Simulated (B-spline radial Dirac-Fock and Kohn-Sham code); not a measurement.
Ionisation of each subshell: Pa⁹⁰⁺

System: Pa⁹⁰⁺, configuration 1s1; nuclear rms radius 5.6995 fm (A = 231).

Input file task.json (cfg lists n, l and occupation; rrms is the nuclear radius in fm):

```json
{"items": [{
  "Z": 91,
  "q": 90,
  "cfg": [[1, 0, 1]],
  "A": 231,
  "rrms": 5.6995,
  "do": ["binding"]
}]}
```

Command: `python xray_run.py task.json out`

These are calculated numbers from an atomic code on a B-spline grid; the model is multi-electron Dirac-Fock with separately optimised hole states, Breit and Lamb-shift corrections added in first order. The model has no electron correlation. Energies are counted from the vacuum level.

All terms are in eV, carry their sign (relaxation lowers the binding energy) and add up to the binding energy; ⟨r⟩ is the mean radius of the orbital in the initial state.

```csv
subshell,−ε (Koopmans),relaxation,Gaunt,retardation,self-energy,vacuum polarisation,binding energy,⟨r⟩ (bohr)
K (1s),128762.5,0.00,0.00,0.00,-339.73,83.55,128506.3,0.014
```

For the deepest level, K (1s), the Breit terms make up 0.000 % of the binding energy, QED -0.199 % and orbital relaxation 0.000 %.

Going to the tabulated ground configuration of the next ion removes an electron from K (1s), computed at 128506.3 eV. NIST lists 128507 ± 3 eV as the ionisation energy of this species (theoretical), +0.68 eV from the computed value, within the stated uncertainty.
